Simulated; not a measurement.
Results of a calculation; reference values are marked as such.
Mn, 25 electrons, occupied as [Ar] 3d5 4s1 7d1 (not the ground configuration).

Code: a radial shooting solver on a logarithmic mesh with Libxc functionals. Model: scalar-relativistic Kohn-Sham, SCAN, spin-polarised, spherical densities, finite nucleus; open shells are filled with parallel spins first; meta-GGA in the generalised Kohn-Sham scheme; Fermi nuclear charge, rms radius 3.7057 fm.

Energy parts (eV):
total: -31528.148
kinetic: 31877.948
electron-nucleus: -75097.395
Hartree: 13118.470
exchange-correlation: -1427.170

Orbitals (lengths in bohr, moments of r in powers of bohr; <r^-3> diverges for s and p1/2):
orbital  occ.  eigenvalue (eV)    <r^-3>       <r^4>
1s up       1        -6459.295         -  0.00006422
1s down     1        -6459.263         -  0.00006421
2s up       1        -760.4624         -     0.01487
2s down     1        -757.5338         -     0.01467
2p up       3        -643.5052     418.1     0.01158
2p down     3        -641.3081     420.4     0.01138
3s up       1         -98.4899         -       1.128
3s down     1         -91.6128         -       1.157
3p up       3         -65.8147     51.23       1.627
3p down     3         -59.0176     49.98       1.664
3d up       5         -15.9513     4.140       8.343
4s up       1         -12.2989         -       108.6
7d up       1          -0.2890  0.009807     7659000

The highest occupied level is 7d up at -0.289 eV. The density falls to 0.001 e/bohr^3 at r = 3.90 bohr.

Empty levels of this run are not shown, since the potential may be unsettled where no density lies.

Cost: the run behind this took 0.19 s of wall time on one thread (processor not recorded).
